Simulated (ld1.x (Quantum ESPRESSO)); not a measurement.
## BLYP ultrasoft dataset for Zn, scalar-relativistic all-electron reference.

```json
{
  "Element": "Zn",
  "Generator": "ld1.x (Quantum ESPRESSO) 7.5",
  "Type": "ultrasoft",
  "Functional": "BLYP",
  "Relativity": "scalar-relativistic",
  "Frozen core": "[Ne] 3s2",
  "Valence charge": "18",
  "Reference configuration": "3p6 3d10 4s1 4p1",
  "Partial waves": "4s (bound): rcut 1.15, rcutus 1.60 bohr; 4s channel at 0.15 Ry: rcut 1.15, rcutus 1.60 bohr; 3p (bound): rcut 1.00, rcutus 1.15 bohr; 4p (bound): rcut 1.00, rcutus 1.15 bohr; 3d (bound): rcut 1.25, rcutus 1.40 bohr; 3d channel at 1.1 Ry: rcut 1.25, rcutus 1.40 bohr",
  "Local potential": "all-electron potential smoothed inside 1.45 bohr (lloc = -1)",
  "Core correction": "Bessel-smoothed model core inside 1.15 bohr",
  "Augmentation charge": "PSQ, radius 0.90 bohr"
}
```

All-electron outer shells of the reference configuration (BLYP, scalar-relativistic, ld1.x):

```tsv
shell	level (eV)	outermost node (bohr)	outermost maximum (bohr)
2p	-1006.60	–	0.15
3s	-131.19	0.28	0.59
3p	-85.45	0.25	0.59
3d	-12.25	–	0.56
4s	-7.40	0.85	2.04
4p	-2.05	0.92	2.85
```

(1) Does this generation succeed?

Answers

(1) No. ld1.x (Quantum ESPRESSO) 7.5 stopped with "chargeps: negative rho": the pseudo-density turned negative during the self-consistent test, most likely because a state had been found with a wrong node count and its wave set to zero before. Before that it printed "Warning: n=1, l=0 expected 0 nodes, found 1".

The calculation behind this lasted 0.43 s of wall time on one thread (processor not recorded).
